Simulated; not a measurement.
One geometry of `C[N](C)[In]([OH])[Cl]`, several functionals.

```yaml
crystal:
  periodic: [false, false, false]
  atoms:
    - {symbol: C, position_ang: [1.213038, -0.627285, -0.817944]}
    - {symbol: N, position_ang: [-0.056011, -0.260772, -0.242415]}
    - {symbol: C, position_ang: [-1.171046, -1.015342, -0.752420]}
    - {symbol: In, position_ang: [-0.243589, 1.150701, 1.139531]}
    - {symbol: O, position_ang: [1.303371, 2.165856, 1.818952]}
    - {symbol: Cl, position_ang: [-2.345010, 1.649845, 2.000814]}
    - {symbol: H, position_ang: [1.216797, -0.480290, -1.908258]}
    - {symbol: H, position_ang: [2.026010, -0.029020, -0.401172]}
    - {symbol: H, position_ang: [1.448788, -1.685565, -0.630940]}
    - {symbol: H, position_ang: [-2.107027, -0.700348, -0.286235]}
    - {symbol: H, position_ang: [-1.049034, -2.092062, -0.562114]}
    - {symbol: H, position_ang: [-1.279578, -0.886271, -1.839578]}
    - {symbol: H, position_ang: [1.043291, 2.810544, 2.481787]}
basis:
  gaussian: {orbitals: def2-TZVPP}
hamiltonian: {xc: pbe0, dispersion: d4}
output: {orbitals: {seedname: orbitals}}
```

```sh
$ dft run in.yaml --threads 2 --pin off --events-out ev --progress --plain --max-ram 31744MiB --backend cuda --devices 0, --max-vram 18GiB
```

It prints (some lines left out):

```
Functional definition: PBE0
1885 factors; their error is unknown
mean field evaluation 1: about -23399.8269 eV, gradient 8.8e1 eV
mean field evaluation 2: about -23350.0006 eV, gradient 1.7e2 eV
mean field evaluation 4: about -23415.2450 eV, gradient 1.0e1 eV
mean field evaluation 8: about -23415.4458 eV, gradient 5.8e-2 eV
mean field evaluation 16: about -23415.5198 eV, gradient 1.1e-4 eV
mean field -23415.51983436 eV, -860.5044823034 hartree, gradient 6.1e-5 eV, S^2 0.000000; 0 other end points of the search recorded, 0 dependent functions left out
reference -23415.51988336 eV, -860.5044841039 hartree; 36, 36 occupied and 278, 278 virtual orbitals, 1885 factors
Total energy: -23415.77628687 eV, -860.5139067592 hartree
```

Run time 1.7 s (2 threads of an AMD EPYC 7R13 on a shared host and a share of an NVIDIA H100 80 GB); peak host memory 0.86 GiB.

Changing it to `hamiltonian: {xc: {name: wB97M-V}}` and forces (abridged; 3.5 s):

```
Functional definition: wB97M-V
mean field evaluation 16: about -23421.8048 eV, gradient 9.7e-5 eV
mean field -23421.80480317 eV, -860.7354506469 hartree, gradient 3.4e-5 eV, S^2 0.000000
Total energy: -23421.80487950 eV, -860.7354534519 hartree
Atom 0 force     0.265809    -0.112866    -0.154474 eV/Å
Atom 1 force    -0.020651     0.225013     0.217995 eV/Å
Atom 2 force    -0.228778    -0.187875    -0.136095 eV/Å
Atom 3 force    -0.036235    -0.024061    -0.018842 eV/Å
Atom 4 force    -0.041100     0.037350     0.044704 eV/Å
Atom 5 force     0.028358    -0.007838    -0.012358 eV/Å
Atom 6 force    -0.001461    -0.014433     0.091718 eV/Å
Atom 7 force    -0.058643    -0.038117    -0.025507 eV/Å
Atom 8 force    -0.021277     0.088894    -0.017849 eV/Å
Atom 9 force     0.064734    -0.021164    -0.031670 eV/Å
Atom 10 force    -0.008366     0.089863    -0.017708 eV/Å
Atom 11 force     0.010642    -0.012288     0.090560 eV/Å
Atom 12 force     0.046967    -0.022477    -0.030474 eV/Å
Dipole moment:     0.130456    -0.174343    -0.186949 e Å
```
